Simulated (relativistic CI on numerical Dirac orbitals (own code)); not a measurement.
No4+: 6s photoemission

Computed with this model: Dirac-Coulomb-Breit CI, KLI orbitals optimised for each configuration, a model potential for QED, multiplet model of photoemission in the sudden approximation, unscaled Slater integrals; configurations [Rn] 5f12 → [Xe] 4f14 5d10 5f12 6s 6p6; 80 K; Lorentzian 2 eV and Gaussian 0.6 eV FWHM. Energies are those of the free ion, without screening or charge transfer. The energies are binding energies and can lie tens of eV above those of solids. Without intra-shell correlation the exchange splitting of an s hole comes out too large, often by half or more. S is read from ⟨S²⟩ = S(S + 1).

Computed curve for free ion, scaled to 100 at the maximum (points under 2 are left out and the grid is thinned):

(Energy (eV), Intensity): (112.2, 2.0), (112.6, 2.2), (113.2, 2.6), (113.6, 2.9), (114.0, 3.2), (114.4, 3.6), (115.0, 4.5), (115.4, 5.2), (115.8, 6.1), (116.4, 7.9), (116.8, 9.6), (117.2, 12.0), (117.6, 15.3), (118.2, 23.4), (118.6, 32.6), (119.0, 46.8), (119.6, 78.0), (120.0, 95.8), (120.4, 100.0), (120.8, 94.1), (121.4, 77.5), (121.8, 61.3), (122.2, 46.5), (122.6, 37.0), (123.2, 32.4), (123.6, 32.7), (124.0, 31.2), (124.6, 22.8), (125.0, 16.9), (125.4, 12.6), (125.8, 9.8), (126.4, 7.1), (126.8, 5.9), (127.2, 5.0), (127.8, 3.9), (128.2, 3.4), (128.6, 3.0), (129.0, 2.6), (129.6, 2.2), (130.0, 2.0)

The ground state has S = 0.98, and the centroid lies at 121.03 eV.
